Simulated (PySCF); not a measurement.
Al(Cl)3(NH3) (AlCl₃H₃N), SMILES N.[Cl][Al]([Cl])[Cl] (of its parts, which are bonded in the computed structure), neutral, multiplicity 1. The structure is a stationary point at PBE-D3(BJ)/def2-SVP. The isomer is the one that the SMILES or the coordinates give; other isomers of the formula were not compared.

Calculation: PySCF with PBE-D3(BJ)/def2-SVP.

Harmonic wavenumbers (cm⁻¹): 113, 118, 118, 150, 150, 192, 368, 478, 527, 527, 661, 661, 1171, 1562, 1562, 3364, 3492, 3492. Rotational constants (GHz): 1.549, 1.549, 1.074; symmetry number 3.

Problem. Work out the zero-point energy and the ideal-gas rigid-rotor harmonic-oscillator thermochemistry at 298.15 K and 1 atm.

Solution. ZPE = ½ Σ hcν = ½ × 18703 cm⁻¹ = 26.74 kcal/mol. H − E(el) = 32.40 kcal/mol. Entropy in cal/(mol K): translation 40.93, rotation 27.03, vibration 20.83, total 88.80. G − E(el) = 5.93 kcal/mol. Cp = 26.79 cal/(mol K). Modes under 150 cm⁻¹ make the vibrational entropy uncertain.
